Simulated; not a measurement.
C₁₀H₁₀O₃Ru⁻, that is Ru(C5H4Me)(CO)2(COMe) with one electron more. The state is a doublet with charge -1. Geometry PBE-D4/def2-SVP, that of the neutral singlet; atoms count from 1.

```tsv
atom	x (Å)	y (Å)	z (Å)
Ru1	-0.422	-0.058	-0.284
C2	0.381	1.338	1.413
C3	0.880	2.742	1.239
C4	-0.948	0.932	1.737
C5	-0.972	-0.508	1.893
C6	0.356	-0.989	1.681
C7	1.183	0.129	1.344
H8	1.684	2.797	0.479
H9	1.299	3.125	2.194
H10	0.067	3.425	0.930
H11	-1.805	1.605	1.864
H12	-1.843	-1.119	2.154
H13	0.665	-2.040	1.706
H14	2.259	0.093	1.133
C15	0.473	0.749	-1.691
O16	1.059	1.332	-2.517
C17	-2.052	0.075	-1.176
O18	-3.077	0.190	-1.720
C19	-0.320	-1.982	-1.104
C20	0.353	-2.203	-2.448
O21	-0.793	-2.910	-0.476
H22	0.303	-3.273	-2.733
H23	-0.140	-1.578	-3.220
H24	1.410	-1.872	-2.399
```

In the def2 sets Ru takes a core potential; there is no spin–orbit coupling. Single mean-field runs in def2-TZVP are fitted with def2-universal-jkfit. The highest occupied level of the charge -1 doublet lies above zero (up to 1.82 eV). By energy differences it is unbound by 0.37 eV (vertical, to the charge 0 singlet, at PBE0-D4/def2-TZVP) and held by the finite basis.

Q: Estimate the Mulliken populations from the PBE0/def2-TZVP orbitals of the program.

A: 
```json
{"atom": "Ru1", "charge (e)": "0.26", "spin (α − β)": "0.54", "d electrons": "6.60"}
{"atom": "C2", "charge (e)": "0.14", "spin (α − β)": "0.00", "d electrons": "–"}
{"atom": "C3", "charge (e)": "-0.46", "spin (α − β)": "-0.01", "d electrons": "–"}
{"atom": "C4", "charge (e)": "-0.22", "spin (α − β)": "0.06", "d electrons": "–"}
{"atom": "C5", "charge (e)": "-0.18", "spin (α − β)": "0.02", "d electrons": "–"}
{"atom": "C6", "charge (e)": "-0.14", "spin (α − β)": "-0.03", "d electrons": "–"}
{"atom": "C7", "charge (e)": "-0.24", "spin (α − β)": "0.08", "d electrons": "–"}
{"atom": "H8", "charge (e)": "0.13", "spin (α − β)": "0.01", "d electrons": "–"}
{"atom": "H9", "charge (e)": "0.11", "spin (α − β)": "0.00", "d electrons": "–"}
{"atom": "H10", "charge (e)": "0.12", "spin (α − β)": "0.00", "d electrons": "–"}
{"atom": "H11", "charge (e)": "0.10", "spin (α − β)": "0.00", "d electrons": "–"}
{"atom": "H12", "charge (e)": "0.12", "spin (α − β)": "-0.01", "d electrons": "–"}
{"atom": "H13", "charge (e)": "0.12", "spin (α − β)": "0.00", "d electrons": "–"}
{"atom": "H14", "charge (e)": "0.09", "spin (α − β)": "0.01", "d electrons": "–"}
{"atom": "C15", "charge (e)": "-0.12", "spin (α − β)": "0.14", "d electrons": "–"}
{"atom": "O16", "charge (e)": "-0.24", "spin (α − β)": "0.03", "d electrons": "–"}
{"atom": "C17", "charge (e)": "-0.10", "spin (α − β)": "0.16", "d electrons": "–"}
{"atom": "O18", "charge (e)": "-0.23", "spin (α − β)": "0.03", "d electrons": "–"}
{"atom": "C19", "charge (e)": "0.11", "spin (α − β)": "-0.03", "d electrons": "–"}
{"atom": "C20", "charge (e)": "-0.32", "spin (α − β)": "0.00", "d electrons": "–"}
{"atom": "O21", "charge (e)": "-0.35", "spin (α − β)": "0.00", "d electrons": "–"}
{"atom": "H22", "charge (e)": "0.07", "spin (α − β)": "0.00", "d electrons": "–"}
{"atom": "H23", "charge (e)": "0.13", "spin (α − β)": "0.00", "d electrons": "–"}
{"atom": "H24", "charge (e)": "0.13", "spin (α − β)": "0.00", "d electrons": "–"}
```
Mulliken values and Mayer orders depend strongly on the basis.

Q: Where does the spin sit?

A: Summed by element: Ru 0.54, C 0.39, H 0.00, O 0.07, of 1 unpaired in all. Largest on single atoms: Ru1 0.54, C17 0.16, C15 0.14.

Q: And the Mayer bond orders between bonded heavy atoms (over 0.3)?

A: Ru1–C15 1.39 (1.85 Å); Ru1–C17 1.36 (1.86 Å); Ru1–C19 0.93 (2.09 Å); C2–C3 0.91 (1.50 Å); C2–C4 1.24 (1.43 Å); C2–C7 1.25 (1.45 Å); C4–C5 1.31 (1.45 Å); C5–C6 1.33 (1.43 Å); C6–C7 1.32 (1.43 Å); C15–O16 2.03 (1.17 Å); C17–O18 2.04 (1.17 Å); C19–C20 0.87 (1.52 Å); C19–O21 1.95 (1.22 Å).
